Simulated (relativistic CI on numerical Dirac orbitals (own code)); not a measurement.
Np22+: what numerical and physical settings do to a radial Dirac CI calculation

Reference input:

```
atom Np  Z=93  charge=22  electrons=71
nucleus A=237  rms_radius_fm=5.7436
hamiltonian dirac-coulomb  breit=on  qed=on  c_scale=1
orbitals kli  potential=per-configuration
slater_scale 1
correlation none
mixing on
grid step=0.0125 r_max=8.8
scf mixing=0.4 start=green max_iterations=150 tolerance=2e-08 node_fill=0.05
configurations
  [Xe] 4f14 5d3
end
```

Computed lowest total energy -28607.38396 Ha, first excitation 73942.6 cm⁻¹, 12 SCF steps. Runs with settings changed; * marks those that are bad on purpose:

```tsv
Changed	Outcome	Lowest level	ΔE (Ha)	First excitation (cm⁻¹)	SCF steps	Message
SCF tolerance 0.0001, SCF mixing 0.7, start potential thomas-fermi	converged	5d3 4F_3/2	-1.02e-05	73942.8	7	
node fill of the KLI weights 0.2	converged	5d3 4F_3/2	-0.0274	74248.6	12	
Slater scale 1.2	converged	5d3 4F_3/2	-0.0139	71071.1	12	
node fill of the KLI weights 50 *	converged	5d3 4F_3/2	1.24	77561.4	12	
configuration list: no such shell *	refused				0	configuration [Xe] 4f14 2d3: l must be smaller than n
```
